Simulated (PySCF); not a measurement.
These 6 structures share the formula C9H18Ge. Level of theory: PBE0-D3(BJ)/def2-SVP geometry optimisation, gas phase in PySCF 2.14.0. One conformer each; no zero-point energy, no entropy. No frequencies were run at this level. Point groups hold within 0.08 Å.

**Question.** Order them by energy at this level, lowest first, and give relative energies in kcal/mol.
A. `[CH3:1][C:2]1=[CH:3][C@@H:4]([CH:5]([CH3:6])[CH3:7])[Ge@H:8]([CH3:9])[CH2:10]1` with C3–C4–C5–C6 -53°
B. `[CH2:1]=[C:2]([CH3:3])[C@H:4]1[CH2:5][CH2:6][Ge@H:7]([CH3:8])[CH2:9][CH2:10]1` with C1–C2–C4–C5 -97°, C2–C4–C5–C6 -165°, C4–C5–C6–Ge7 -56°, C5–C6–Ge7–C8 163°, C6–Ge7–C9–C10 -42°
C. `[CH2:1]=[C:2]([CH3:3])[C@H:4]1[CH2:5][CH2:6][Ge@@H:7]([CH3:8])[CH2:9][CH2:10]1` with C1–C2–C4–C5 -30°, C2–C4–C5–C6 -167°, C4–C5–C6–Ge7 -58°, C5–C6–Ge7–C8 -74°, C6–Ge7–C9–C10 -43°
D. `[CH3:1]/[CH:2]=[C:3](/[CH3:4])[C@@H:5]1[GeH2:6][CH2:7][CH2:8][C@@H:9]1[CH3:10]` with C2–C3–C5–Ge6 -153°, C3–C5–Ge6–C7 -148°, C5–Ge6–C7–C8 -9°, Ge6–C7–C8–C9 35°, C7–C8–C9–C10 71°
E. `[CH3:1][C@@H:2]1[CH2:3][CH2:4][CH2:5][C@H:6]1[GeH:7]1[CH2:8][CH2:9][CH2:10]1` with C5–C6–Ge7–C8 -71°, C1–C2–C3–C4 -161°, C2–C3–C4–C5 16°, C3–C4–C5–C6 11°, C4–C5–C6–Ge7 -159°
F. `[CH2:1]=[CH:2][CH2:3][C:4]([CH3:5])([CH3:6])[GeH:7]1[CH2:8][CH2:9][CH2:10]1` with C1–C2–C3–C4 112°, C2–C3–C4–C5 -62°, C3–C4–Ge7–C8 65°, C4–Ge7–C8–C9 97°, Ge7–C8–C9–C10 19°, C8–C9–C10–Ge7 -19°, C4–Ge7–C10–C9 -97°

**Answer.** A (0.0), C (3.0), B (3.1), E (7.8), D (10.0), F (30.2).

As drawn, the highest has a four-membered ring, which the lowest lacks. Neighbours under 2.5 kcal/mol apart (C=C(C)[C@H]1C[CH2][Ge@@H]([CH3])[CH2]C1 and C=C(C)[C@H]1C[CH2][Ge@H]([CH3])[CH2]C1; C[C@@H]1CCC[C@H]1[GeH]1[CH2]C[CH2]1 and C/C=C(/C)[C@@H]1[GeH2][CH2]C[C@@H]1C) can change places with a better method, another conformer or zero-point energy. C=C(C)[C@H]1C[CH2][Ge@@H]([CH3])[CH2]C1 and C=C(C)[C@H]1C[CH2][Ge@H]([CH3])[CH2]C1 are stereoisomers, 0.1 kcal/mol apart in the conformers taken.

```csv
SMILES,E (Eh),E rel (kcal/mol),dipole (D),point group,"A, B, C (MHz)"
CC1=C[C@@H](C(C)C)[Ge@H]([CH3])[CH2]1,-2429.61948,0.0,0.50,C1,"1070, 886.1, 532.8"
C=C(C)[C@H]1C[CH2][Ge@@H]([CH3])[CH2]C1,-2429.61470,3.0,0.30,C1,"2047, 511.1, 483.0"
C=C(C)[C@H]1C[CH2][Ge@H]([CH3])[CH2]C1,-2429.61461,3.1,0.99,C1,"2394, 483.0, 444.7"
C[C@@H]1CCC[C@H]1[GeH]1[CH2]C[CH2]1,-2429.60703,7.8,0.59,C1,"1860, 631.3, 537.9"
C/C=C(/C)[C@@H]1[GeH2][CH2]C[C@@H]1C,-2429.60351,10.0,0.79,C1,"1334, 698.5, 601.4"
C=CC[C](C)(C)[GeH]1[CH2]C[CH2]1,-2429.57143,30.2,0.50,C1,"1731, 657.4, 600.2"
```

**Question.** How do the relative energies change in single points at B97-2/pcSseg-1 (no added dispersion term) on the same geometries?

**Answer.** 
```json
{"SMILES": "CC1=C[C@@H](C(C)C)[Ge@H]([CH3])[CH2]1", "PBE0-D3(BJ)/def2-SVP (kcal/mol)": "0.0", "B97-2/pcSseg-1 (kcal/mol)": "0.0", "shift": "0.0"}
{"SMILES": "C=C(C)[C@H]1C[CH2][Ge@@H]([CH3])[CH2]C1", "PBE0-D3(BJ)/def2-SVP (kcal/mol)": "3.0", "B97-2/pcSseg-1 (kcal/mol)": "4.1", "shift": "+1.1"}
{"SMILES": "C=C(C)[C@H]1C[CH2][Ge@H]([CH3])[CH2]C1", "PBE0-D3(BJ)/def2-SVP (kcal/mol)": "3.1", "B97-2/pcSseg-1 (kcal/mol)": "3.8", "shift": "+0.7"}
{"SMILES": "C[C@@H]1CCC[C@H]1[GeH]1[CH2]C[CH2]1", "PBE0-D3(BJ)/def2-SVP (kcal/mol)": "7.8", "B97-2/pcSseg-1 (kcal/mol)": "11.4", "shift": "+3.6"}
{"SMILES": "C/C=C(/C)[C@@H]1[GeH2][CH2]C[C@@H]1C", "PBE0-D3(BJ)/def2-SVP (kcal/mol)": "10.0", "B97-2/pcSseg-1 (kcal/mol)": "12.9", "shift": "+2.9"}
{"SMILES": "C=CC[C](C)(C)[GeH]1[CH2]C[CH2]1", "PBE0-D3(BJ)/def2-SVP (kcal/mol)": "30.2", "B97-2/pcSseg-1 (kcal/mol)": "30.3", "shift": "+0.1"}
```

Each column counts from its own lowest isomer. The lowest isomer stays, but the order above it changes; the largest shift is 3.6 kcal/mol.

**Question.** As an exercise, what shares would exp(−E/RT) give at 1000 K from these electronic energies alone (no entropy, no degeneracies)?

**Answer.** RT = 1.987 kcal/mol: CC1=C[C@@H](C(C)C)[Ge@H]([CH3])[CH2]1 68.4 %, C=C(C)[C@H]1C[CH2][Ge@@H]([CH3])[CH2]C1 15.1 %, C=C(C)[C@H]1C[CH2][Ge@H]([CH3])[CH2]C1 14.7 %, C[C@@H]1CCC[C@H]1[GeH]1[CH2]C[CH2]1 1.3 %, C/C=C(/C)[C@@H]1[GeH2][CH2]C[C@@H]1C 0.4 %, C=CC[C](C)(C)[GeH]1[CH2]C[CH2]1 under 0.1 %.

Wall time of the runs with 28 atoms in the input: B97-2/pcSseg-1 NMR shielding (6 runs), 2.6 to 4.4 min each; PBE0-D3(BJ)/def2-SVP geometry optimisation (6 runs), 16 to 48 min each. They ran on one thread of various AMD EPYC and Intel Xeon processors. Each time covers all that its run computed. The hosts were shared with other jobs.
